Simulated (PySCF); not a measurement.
Precursor series Mo F-CH3. All species are isolated molecules in the gas phase. One relaxed conformer stands for each flexible species; it need not be the lowest.

Quantity: redistribution energy (mixed species minus the weighted end members), in eV.

Level 1: PBE-D3(BJ)/def2-TZVP // BP86-D3(BJ)/def2-SVP (PySCF)
Level 2: BP86/6-31G* (LANL2DZ on Mo) // BP86-D3(BJ)/def2-SVP (PySCF)
Level 3: PBE/6-31G* (LANL2DZ on Mo) // BP86-D3(BJ)/def2-SVP (PySCF)
Level 4: SVWN5/6-31G* (LANL2DZ on Mo) // BP86-D3(BJ)/def2-SVP (PySCF)

```tsv
species	level 1	level 2	level 3	level 4
3 of 6 F replaced by CH3: [Mo(F)3(CH3)3]	-0.242	-0.352	-0.361	-0.311
2 of 6 F replaced by CH3: [Mo(F)4(CH3)2]	-0.243	-0.401	-0.408	-0.377
5 of 6 F replaced by CH3: [Mo(F)(CH3)5]	-0.276	-0.364	-0.365	-0.337
1 of 6 F replaced by CH3: [Mo(F)5(CH3)]	0.056	-0.097	-0.110	-0.104
```
